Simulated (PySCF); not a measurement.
FK, charge +1, doublet, at the geometry of the source list (a state made from the parent by changing its charge; the spin is typed, not shown lowest).

PySCF was given this input:
```python
from pyscf import gto, scf, dft

mol = gto.M(
    atom='''
K    -0.53980000   -0.44520000   -0.72920000
F     0.53980000    0.44520000    0.72920000
''',
    basis='6-31g',
    charge=1,
    spin=1,
    verbose=4,
)

mf = dft.UKS(mol)
mf.xc = 'm062x'
mf = mf.density_fit(auxbasis='def2-universal-jkfit')
mf.kernel()
```

Problem. Estimate the Mulliken (on the basis functions themselves) charges in atom order that DF-M062X/6-31G run with PySCF returns for this input.

Solution. K1 1.00, F2 0.00

Problem. Predict the total energy from DF-M062X/6-31G.

Solution. -699.3493 Eh

Problem. Predict the nuclear repulsion energy from DF-M062X/6-31G.

Solution. 44.7699 Eh

Problem. Give the <S^2> at the level DF-M062X/6-31G.

Solution. 0.751

These values belong to the state on which the SCF converged, which isn't shown to be the lowest.
